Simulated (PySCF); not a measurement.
C₂H₆NO, charge +1, singlet, at a GFN2-xTB geometry. Base run: CASSCF(6,6)/6-31G* (PySCF).

Input for PySCF:
```python
from pyscf import gto, scf, mcscf
import numpy

mol = gto.M(
    atom='''
O     0.318597    1.282346    0.055518
C     0.045989    0.030480   -0.005547
N     0.971309   -0.890866   -0.039247
C    -1.383354   -0.330034   -0.021039
H     0.728290   -1.872419   -0.084366
H    -1.960376    0.454212   -0.508311
H    -1.563605   -1.288230   -0.499661
H    -1.746483   -0.388630    1.008214
H     1.963033   -0.678155   -0.014999
H     1.255393    1.547845    0.089227
''',
    basis='6-31g*',
    charge=1,
    spin=0,
    verbose=4,
)

mf = scf.RHF(mol)
mf.kernel()
mc = mcscf.CASSCF(mf, 6, 6)
mc.fix_spin_(ss=0.0)
mc.kernel()
occ = numpy.linalg.eigvalsh(mc.fcisolver.make_rdm1(mc.ci, mc.ncas, mc.nelecas))[::-1]
ss = mc.fcisolver.spin_square(mc.ci, mc.ncas, mc.nelecas)[0]
print('natural occupations', occ.round(4), ' <S^2>', round(ss, 4))
```

Each row names what was changed in the base input (with any setting that the change needs).

| change | ΔE vs base (kcal/mol) | natural occupations | <S^2> of the state | core-seconds (rough) |
|---|---|---|---|---|
| base | 0.000 | 1.98 1.98 1.97 0.03 0.02 0.02 | 0.00 | 20 |
| start = MP2 natural orbitals | -8.71 | 1.98 1.98 1.97 0.02 0.02 0.02 | 0.00 | 20 |
| active space = 8 electrons, 8 orbitals | ___ | ___ | 0.00 | 20 |
| correction = SC-NEVPT2 | ___ | 1.98 1.98 1.97 0.03 0.02 0.02 | 0.00 | 20 |
| orbitals = fixed (CASCI) | 44.54 | 2.00 2.00 1.99 0.01 0.00 0.00 | 0.00 | 1 |
| active space = 8 electrons, 9 orbitals | -14.04 | 1.98 1.98 1.98 1.97 0.03 0.02 0.02 0.02 0.00 | 0.00 | 20 |
| solver = newton | 2.32 | 1.98 1.98 1.97 0.03 0.02 0.02 | 0.00 | 10 |
| active space = 10 electrons, 8 orbitals | ___ | ___ | 0.00 | 50 |
| orbitals = fixed (CASCI); correction = SC-NEVPT2 | -317.7 | 2.00 2.00 1.99 0.01 0.00 0.00 | 0.00 | 2 |
| conv_tol = 1e-5 | 0.000 | 1.98 1.98 1.97 0.03 0.02 0.02 | 0.00 | 20 |
| state_average = 2 states | 16.09 | - | - | 20 |

Q: Complete the blanks.

A: 
- active space = 8 electrons, 8 orbitals, ΔE vs base (kcal/mol): -21.05
- active space = 8 electrons, 8 orbitals, natural occupations: 1.98 1.98 1.98 1.97 0.03 0.02 0.02 0.02
- correction = SC-NEVPT2, ΔE vs base (kcal/mol): -309.0
- active space = 10 electrons, 8 orbitals, ΔE vs base (kcal/mol): -10.93
- active space = 10 electrons, 8 orbitals, natural occupations: 2.00 2.00 1.98 1.98 1.97 0.03 0.02 0.02

Active orbitals are taken around the Fermi level unless the row says otherwise; CASSCF can end in different local minima, and two programs can end on different orbitals. State-averaged rows give the lowest state.
